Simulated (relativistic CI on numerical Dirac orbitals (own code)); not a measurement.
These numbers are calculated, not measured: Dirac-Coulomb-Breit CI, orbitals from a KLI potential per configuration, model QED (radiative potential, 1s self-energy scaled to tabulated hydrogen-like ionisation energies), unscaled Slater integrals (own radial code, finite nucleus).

CI space (outside the closed core [Ar] 3d10 4s2): 4p6 4d10 4f14, 4p6 4d10 4f13 5s, 4p6 4d10 4f12 5s2, 4p6 4d10 4f13 5p, 4p6 4d10 4f12 5s 5p, 4p6 4d9 4f14 5s, 4p6 4d10 4f13 5d, 4p6 4d9 4f13 5s2, 4p6 4d10 4f12 5p2, 4p6 4d10 4f12 5s 5d, 4p6 4d10 4f13 5f, 4p6 4d9 4f13 5s 5p, 4p6 4d9 4f14 5p, 4p6 4d10 4f12 5p 5d, 4p6 4d10 4f13 6s, 4p6 4d10 4f13 5g, 4p6 4d8 4f14 5s2, 4p6 4d9 4f13 5p2, 4p6 4d9 4f13 5s 5d, 4p6 4d10 4f12 5d2, 4p6 4d10 4f13 6p, 4p5 4d10 4f13 5s2, 4p6 4d9 4f14 5d, 4p5 4d10 4f14 5s, 4p6 4d8 4f14 5s 5p, 4p6 4d9 4f13 5p 5d, 4p6 4d10 4f13 6d, 4p5 4d10 4f13 5s 5p, 4p6 4d9 4f14 5f, 4p6 4d10 4f13 6f, 4p6 4d8 4f14 5p2, 4p6 4d8 4f14 5s 5d, 4p6 4d10 4f13 7s, 4p6 4d9 4f13 5d2, 4p5 4d10 4f14 5p, 4p6 4d9 4f14 6s. Levels of other configurations are missing.

At this charge energies of transitions that change n are usually good to better than 1 %, and those within a shell (Δn = 0) to a few per cent.

Outline of the computed level scheme of Mt L. Lowest level of each configuration: 4p6 4d10 4f14 1S_0 at 0.000 eV; 4p6 4d10 4f13 5s 3F°_4 at 372.489 eV; 4p6 4d10 4f13 5p 3D_3 at 479.771 eV; 4p6 4d10 4f12 5s2 3H_6 at 756.888 eV; 4p6 4d10 4f12 5s 5p 5G°_6 at 852.151 eV; 4p6 4d10 4f13 5d 3P°_2 at 874.222 eV; 4p6 4d9 4f14 5s 3D_3 at 874.547 eV.

Some strong electric-dipole decays among the lowest 45 levels: 4p6 4d9 4f14 5s 3D_3 → 4p6 4d10 4f13 5s 3F°_4 (4.8e+12 s⁻¹); 4p6 4d10 4f13 5d 3P°_2 → 4p6 4d10 4f13 5p 3D_3 (3.6e+12 s⁻¹); 4p6 4d10 4f13 5p 3G_5 → 4p6 4d10 4f13 5s 3F°_4 (2.7e+12 s⁻¹); 4p6 4d10 4f13 5p 3G_4 → 4p6 4d10 4f13 5s 3F°_3 (2.7e+12 s⁻¹); 4p6 4d10 4f13 5p 3D_1 → 4p6 4d10 4f13 5s 3F°_2 (2.5e+12 s⁻¹); 4p6 4d10 4f13 5p 1D_2 → 4p6 4d10 4f13 5s 1F°_3 (2.5e+12 s⁻¹); 4p6 4d10 4f13 5p 3F_2 → 4p6 4d10 4f13 5s 3F°_2 (2.1e+12 s⁻¹); 4p6 4d10 4f13 5p 1F_3 → 4p6 4d10 4f13 5s 1F°_3 (2.1e+12 s⁻¹).

LS names give the leading component of a level, which can be under half, so a name can repeat, a term be missing and a line seem to break the LS rules.

Time and hardware: the run behind this took 11 s (wall time) on one thread (processor not recorded).
